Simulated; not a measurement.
CH$_{3}$O$_{2}$ (SMILES O=C[OH2+]), charge +1, singlet, at a GFN2-xTB geometry, with bond 3-2 at 1.25 times its length.

Here is a job for the program.
Input:
```yaml
crystal:
  periodic: [false, false, false]
  atoms:
    - {symbol: O, position_ang: [-0.99670430, -0.48679131, -0.02050171]}
    - {symbol: C, position_ang: [0.16260915, 0.52937802, -0.00703074]}
    - {symbol: O, position_ang: [1.48981043, 0.01234938, 0.14223711]}
    - {symbol: H, position_ang: [-0.70362568, -1.42889272, -0.05203392]}
    - {symbol: H, position_ang: [-0.30185128, 1.51257374, -0.07705403]}
    - {symbol: H, position_ang: [-1.79150481, -0.29165963, -0.56378237]}
basis:
  gaussian:
    orbitals: cc-pVDZ
hamiltonian:
  xc: b3lyp
total_charge: 1
scf: {lower_state_search: off}
magnetization: {spin_polarized: true}
```

Question: Predict the total energy from B3LYP/cc-pVDZ.

Answer: -189.9496 Eh

Question: Estimate the number of basis functions that B3LYP/cc-pVDZ returns for this input.

Answer: 57
